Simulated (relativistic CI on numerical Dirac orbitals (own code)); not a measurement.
# What each ingredient does to the levels of Pa VI

Base calculation: Dirac-Coulomb-Breit CI, KLI orbitals optimised for each configuration, model QED (radiative potential, 1s self-energy scaled to tabulated hydrogen-like ionisation energies), valence Slater integrals scaled by 0.85, P86 correlation energy added to each configuration.

Configurations in the expansion (outside the closed core [Xe] 4f14 5d10): 6s²6p⁶, 6s²6p⁵6d, 6s²6p⁵5f, 6s²6p⁵6f, 6s²6p⁵7s, 6s6p⁶6d, 6s²6p⁵7p, 6s6p⁶6f, 6s6p⁶5f, 6s²6p⁵7d, 6s²6p⁵8s, 6s²6p⁵8p, 6s²6p⁵5g, 6s²6p⁵7f, 6s²6p⁵8d, 6s²6p⁵9s, 6s²6p⁵9p, 6s6p⁶7s, 6s6p⁶7p, 6p⁶5f², 6p⁵5f²6d, 6p⁵5f³, 6p⁵5f²6f, 6p⁵5f²7s, 6p⁵5f²7p, 6p⁶6d², 6p⁵6d³, 6p⁵5f6d², 6p⁵6d²6f, 6p⁵6d²7s, 6p⁵6d²7p, 6p⁶6f², 6p⁵6d6f², 6p⁵5f6f², 6p⁵6f³, 6p⁵6f²7s, 6p⁵6f²7p. Double excitations out of closed p, d and f shells are left out; levels of such configurations are missing from the list, as are those of other unlisted configurations, and high levels can miss mixing partners. These lack a partner that the ground configuration has and come out too high: 6s²6p⁵7d, 6s²6p⁵8s, 6s²6p⁵8p, 6s²6p⁵5g, 6s²6p⁵7f.

Variants: (1) self-excluded LDA correlation estimate; (2) no correlation estimate; (3) configuration mixing switched off; (4) one mean potential for all configurations. Shifts of the energy above 6s²6p⁶ ¹S0, in cm⁻¹, for the lowest level and the first level of each name with at least 55 % of one term (blank where a level changes its place among those of its configuration and J or its character, or is not in the variant):

```
        Level    Base  Δ(1)   Δ(2)   Δ(3)   Δ(4)
   6s²6p⁶ ¹S0       0     0      0      0      0
 6s²6p⁵5f ³D1  117619  -350   +977   +462   +361
 6s²6p⁵5f ³D2  123219  -350   +978   +339   +322
 6s²6p⁵5f ³G4  125992  -350   +983   -134   +357
 6s²6p⁵5f ³G5  128330  -351   +984   -144   +196
 6s²6p⁵5f ¹F3  133574  -350   +982    -11   +278
 6s²6p⁵5f ³F4  139144  -350   +983   -138   +243
 6s²6p⁵5f ¹D2  142429  -349   +975   +116   +328
6s²6p⁵6d ³P°0  182250  -276  -2456   +106   +834
6s²6p⁵6d ³P°1  186815  -276  -2463   +148   +857
6s²6p⁵6d ³F°3  193169  -277  -2448   +503   +865
6s²6p⁵6d ³F°4  195635  -277  -2447   +765   +950
6s²6p⁵6d ¹D°2  200215  -277  -2463   +175   +935
 6s²6p⁵5f ³G3  203481  -350   +980    -15   -320
6s²6p⁵6d ³D°3  207411  -276  -2451   -119   +979
6s²6p⁵7s ³P°2  241216  -313  -5599    -89  +1843
6s²6p⁵7s ¹P°1  245550  -306  -5479   -594  +1930
6s²6p⁵6d ³F°2  271937  -276  -2438  +1200  +1490
6s²6p⁵6d ¹P°1  296523  -189  -2609  +3601  +1808
 6s²6p⁵7p ³D3  310527  +532  -6583     -3  +2832
 6s²6p⁵7p ¹P1  310788  +532  -6585   +212  +2859
 6s²6p⁵7p ³P2  314529  +533  -6585    -83  +3015
```

At this charge configurations can still be misplaced by up to about 7 % of their energy. Levels and lines within the n = 5 or 6 shells can be off by up to 10 % or somewhat more, and those that change n by about 2 %, since core polarisation is missing. Levels that differ in their count of f electrons can be misplaced by several ten thousand cm⁻¹, since the correlation energy of f electrons is missing or only estimated; rates across such gaps can be off by orders of magnitude.

Ionisation energy from the two ground configurations alone: base 73.91 eV; self-excluded LDA correlation estimate 74.12 eV; no correlation estimate 72.49 eV. The NIST ASD value (theoretical) is 72 eV. The gap of more than 2 % comes from missing correlation, or from a tabulated value that is itself an estimate.

LS names give the leading component of a level, which can be under half, so a name can repeat, a term be missing and a line seem to break the LS rules.

Run times: 5 timed runs behind this took 4.8 to 8.6 s of wall time each (median 8.6 s), on one thread of Arm Neoverse V1. The hosts were shared with other jobs, which can slow a run.
